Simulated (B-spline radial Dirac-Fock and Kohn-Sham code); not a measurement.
# Radiative decay of the L2 hole in Bk³⁺

System: the Bk³⁺ ion in the configuration [Rn] 5f8.

Calculated with a radial B-spline solver, using a relativistic independent-particle model: LDA orbitals of the hole state, radiative multipoles to third order, Auger rates from the Coulomb interaction with a continuum orbital, Dirac-Fock energies.

```
       line  multipole  energy (eV)  width (meV)  share (%)
 Lη (L2-M1)         E1      17816.3          117       2.12
      L2-M3         E2      19385.2         6.60      0.120
Lβ1 (L2-M4)         E1      20015.1         4160       75.3
Lγ5 (L2-N1)         E1      22615.3         32.6      0.590
      L2-N3         E2      23115.8         2.07     0.0375
Lγ1 (L2-N4)         E1      23410.8          978       17.7
      L2-N6         E2      23857.7         7.05      0.128
      L2-O1         E1      23965.5         8.90      0.161
Lγ6 (L2-O4)         E1      24236.0          208       3.78
      L2-P1         E1      24315.0         1.87     0.0338
```

The listed lines hold 99.9 % of the radiative rate. The radiative width is 5.52 eV in the length form and 5.66 eV in the velocity form; the two differ because the transition energies are not eigenvalue differences of the potential that gave the orbitals.
